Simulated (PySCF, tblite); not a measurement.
Rigid-rotor lines calculated for a species of formula C2H8F3NSi2 (commonest isotopes; B3LYP/def2-SVPD in PySCF (dipole) on a GFN2-xTB geometry, gas phase), labelled J(Ka,Kc):

```csv
transition,MHz
"2(1,1) ← 1(1,0)",3833.7
"2(0,2) ← 1(0,1)",3532.0
"1(0,1) ← 0(0,0)",1791.7
"2(1,2) ← 1(1,1)",3333.0
"1(1,1) ← 0(0,0)",2569.3
```

Question: Find the rotational constants.

Answer: 1(0,1) ← 0(0,0) is B + C, 2(1,1) ← 1(1,0) is 3B + C and 2(1,2) ← 1(1,1) is B + 3C, so B − C is half the difference of the last two, 250.3 MHz. 1(1,1) ← 0(0,0) is A + C. A = 1798.7, B = 1021.0, C = 770.7 MHz.

Question: What moments of inertia, asymmetry and inertial defect follow?

Answer: I = 505379 MHz·u·Å² over each constant: Ia = 280.98, Ib = 494.98, Ic = 655.78 u·Å²; κ = (2B − A − C)/(A − C) = -0.513 (asymmetric top); Δ = Ic − Ia − Ib = -120.17 u·Å².

Question: Which dipole components do these lines need?

Answer: μa and μb (a-type: ΔKa even, ΔKc odd; b-type: both odd). The calculation gives |μa| = 1.08 D, |μb| = 3.38 D, |μc| = 0.35 D.

Question: Predict further lines from these constants: 3(2,2) ← 3(1,2); 3(1,3) ← 3(0,3); 3(3,0) ← 2(2,0); 2(1,2) ← 2(0,2); 3(3,1) ← 3(2,2); 3(2,1) ← 2(1,2); 3(2,2) ← 3(1,3); 3(2,1) ← 2(2,0); 2(2,1) ← 2(1,2); 3(2,2) ← 2(1,2); 3(1,2) ← 3(1,3).

Answer: 
```tsv
transition	MHz	type	branch
3(1,3) ← 3(0,3)	366	c	Q
2(1,2) ← 2(0,2)	579	c	Q
3(1,2) ← 3(1,3)	1495	a	Q
3(2,2) ← 3(1,2)	1994	c	Q
2(2,1) ← 2(1,2)	3084	b	Q
3(2,2) ← 3(1,3)	3489	b	Q
3(3,1) ← 3(2,2)	4544	b	Q
3(2,1) ← 2(2,0)	5568	a	R
3(2,2) ← 2(1,2)	8459	c	R
3(2,1) ← 2(1,2)	8703	b	R
3(3,0) ← 2(2,0)	9874	c	R
```

Question: Which structure gave them?

Answer: `N[Si@@H](C[SiH3])C(F)(F)F`, point group C1. Three constants can't fix a structure by themselves; this is the one that was computed:
```xyz
16
C2H8F3NSi2 angstrom
N     -1.725   -1.690    0.026
Si    -0.651   -0.461    0.550
C      1.072   -0.724   -0.170
Si     2.278    0.746    0.008
C     -1.430    1.105   -0.297
F     -1.020    2.257    0.276
F     -2.781    1.122   -0.221
F     -1.137    1.221   -1.608
H     -2.719   -1.525   -0.007
H     -1.532   -2.658    0.222
H     -0.642   -0.113    1.977
H      0.977   -0.963   -1.230
H      1.515   -1.601    0.301
H      3.566    0.332   -0.558
H      2.450    1.051    1.431
H      1.771    1.910   -0.711
```

The values belong to one conformer (point group C1) with, in the numbering `[NH2:1][Si@@H:2]([CH2:3][SiH3:4])[C:5]([F:6])([F:7])[F:8]`, H–N1–Si2–C3 -155° and 59°, N1–Si2–C3–Si4 167°. Its GFN2-xTB frequencies are all real (lowest 31 cm⁻¹). No vibrational averaging or centrifugal distortion is included, and the geometry carries the error of its method. A rigid rotor knows nothing of inversion at nitrogen or internal rotation, which can split or shift real lines. Quadrupole hyperfine structure (14N) is left out.

Hardware: one thread, Arm Neoverse N1 (aarch64), shared host. Cost: 99 s wall, 1.0 GiB resident at most. This is the B3LYP/def2-SVPD job that gave the dipole, with the excitations it also computed.
